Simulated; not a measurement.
Sn(vinyl)(NHEt)3 (C₈H₂₁N₃Sn) was relaxed with PBE-D4 (def2-SVP) in these states: charge +1 doublet, neutral singlet. The geometries follow in no particular order.

In the def2 sets Sn takes a core potential; there is no spin–orbit coupling.

A:

Cartesian coordinates in Å:
```
Sn -0.516 0.316 0.317
C -1.282 2.301 0.301
C -0.460 3.351 0.476
H -2.370 2.427 0.169
H 0.628 3.245 0.622
H -0.856 4.383 0.484
N 1.571 0.481 0.027
C 2.503 -0.550 0.419
C 3.124 -1.319 -0.751
H 1.920 1.084 -0.733
H 3.323 -0.064 1.007
H 1.986 -1.226 1.135
H 2.341 -1.853 -1.327
H 3.853 -2.065 -0.377
H 3.663 -0.643 -1.448
N -0.871 -0.726 -1.459
C -1.039 -0.127 -2.770
C 0.187 -0.254 -3.681
H -0.559 -1.706 -1.501
H -1.909 -0.625 -3.265
H -1.328 0.938 -2.644
H 1.060 0.272 -3.243
H -0.025 0.188 -4.675
H 0.467 -1.316 -3.838
N -0.566 -1.073 1.814
C -1.070 -0.685 3.142
C -2.575 -0.432 3.228
H -0.999 -1.951 1.494
H -0.782 -1.497 3.846
H -0.508 0.212 3.479
H -2.877 0.417 2.575
H -2.880 -0.179 4.264
H -3.154 -1.326 2.916
```

B:

```xyz
33

Sn   -0.022   -0.076   -0.030
C    -1.121   -1.724   -0.884
C    -1.421   -1.716   -2.197
H    -1.444   -2.566   -0.246
H    -1.114   -0.882   -2.853
H    -1.988   -2.538   -2.673
N     0.734    0.916   -1.678
C     1.213    2.287   -1.530
C     2.564    2.447   -0.823
H     1.392    0.340   -2.218
H     1.271    2.760   -2.539
H     0.441    2.854   -0.967
H     2.506    2.089    0.228
H     2.891    3.508   -0.797
H     3.359    1.864   -1.336
N     1.313   -0.635    1.462
C     1.352   -2.026    1.903
C     1.985   -3.028    0.929
H     2.260   -0.291    1.253
H     1.893   -2.079    2.878
H     0.312   -2.349    2.137
H     1.426   -3.059   -0.031
H     2.003   -4.056    1.349
H     3.034   -2.743    0.696
N    -1.111    1.419    0.880
C    -2.497    1.675    0.504
C    -3.526    0.654    1.005
H    -0.991    1.369    1.900
H    -2.787    2.690    0.869
H    -2.551    1.740   -0.606
H    -3.318   -0.355    0.590
H    -4.560    0.936    0.714
H    -3.498    0.576    2.113
```

Judge from the bond lengths which geometry belongs to which state (an estimate).

A is the charge +1 doublet (Sn1–N7 2.114 Å, Sn1–C2 2.128 Å, Sn1–N25 2.042 Å); B is the neutral singlet (Sn1–N7 2.067 Å, Sn1–C2 2.157 Å, Sn1–N25 2.062 Å).

Of two timed runs behind this (PBE-D4/def2-SVP relaxation; inputs of 33 atoms), the shorter took 37 s of wall time and the longer 79 s, on one NVIDIA H100 GPU, with 2 threads of AMD EPYC 7R13. Launch command: `dft run in.yaml --threads 2 --pin off --events-out ev --progress --plain --max-ram 32768MiB --backend cuda --devices 0, --max-vram 18GiB`. The hosts and some GPUs were shared, and the program was a development build.
